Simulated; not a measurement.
All-electron atom: the hassium ion Hs+ in [Rn] 5f14 6d5 7p2 (not the ground configuration).

Calculated with a radial shooting solver on a logarithmic mesh with Libxc functionals: Dirac Kohn-Sham, OLYP, spin-unpolarised, spherical densities, finite nucleus; open shells fill j = l - 1/2 first; Fermi nuclear charge, rms radius 5.97 fm (estimated from 0.836 A^(1/3) + 0.57 fm).

Energy parts (eV):
total: -1166635.01
kinetic: 1601518.60
electron-nucleus: -3170600.48
Hartree: 420546.52
exchange-correlation: -18099.66

Orbitals (lengths in bohr, moments of r in powers of bohr):
| orbital | occ. | eigenvalue (eV) | <r> | <1/r> |
|---|---|---|---|---|
| 1s1/2 | 2 | -173467.0 | 0.01052 | 169.8 |
| 2s1/2 | 2 | -34642.88 | 0.04319 | 44.90 |
| 2p1/2 | 2 | -33694.09 | 0.03387 | 45.28 |
| 2p3/2 | 4 | -24865.02 | 0.04654 | 27.52 |
| 3s1/2 | 2 | -9189.869 | 0.1139 | 15.89 |
| 3p1/2 | 2 | -8731.531 | 0.1056 | 15.89 |
| 3p3/2 | 4 | -6614.435 | 0.1282 | 11.16 |
| 3d3/2 | 4 | -5895.853 | 0.1095 | 11.06 |
| 3d5/2 | 6 | -5517.182 | 0.1157 | 10.30 |
| 4s1/2 | 2 | -2572.088 | 0.2446 | 6.787 |
| 4p1/2 | 2 | -2350.942 | 0.2404 | 6.702 |
| 4p3/2 | 4 | -1756.438 | 0.2822 | 5.087 |
| 4d3/2 | 4 | -1410.867 | 0.2740 | 4.920 |
| 4d5/2 | 6 | -1311.076 | 0.2854 | 4.650 |
| 4f5/2 | 6 | -856.0925 | 0.2652 | 4.431 |
| 4f7/2 | 8 | -827.1691 | 0.2706 | 4.330 |
| 5s1/2 | 2 | -645.6509 | 0.4879 | 3.122 |
| 5p1/2 | 2 | -549.0646 | 0.4977 | 3.017 |
| 5p3/2 | 4 | -383.9739 | 0.5821 | 2.389 |
| 5d3/2 | 4 | -243.0806 | 0.6219 | 2.180 |
| 5d5/2 | 6 | -219.2325 | 0.6485 | 2.068 |
| 5f5/2 | 6 | -56.6407 | 0.7913 | 1.652 |
| 5f7/2 | 8 | -52.1228 | 0.8118 | 1.608 |
| 6s1/2 | 2 | -115.4726 | 1.027 | 1.348 |
| 6p1/2 | 2 | -82.9328 | 1.110 | 1.232 |
| 6p3/2 | 4 | -52.1638 | 1.354 | 0.9634 |
| 6d3/2 | 4 | -16.7270 | 1.850 | 0.6960 |
| 6d5/2 | 1 | -14.4988 | 1.981 | 0.6469 |
| 7p1/2 | 2 | -10.0517 | 3.141 | 0.4032 |
| 7p3/2 | 0 | -7.1644 | 4.004 | 0.3115 |

The highest occupied level is 7p1/2 at -10.052 eV. The density falls to 0.001 e/bohr^3 at r = 4.61 bohr. The electron density at the nucleus is 2.461e+07 e/bohr^3.

Timing: the calculation behind this took 0.28 s of wall time on one thread (processor not recorded).
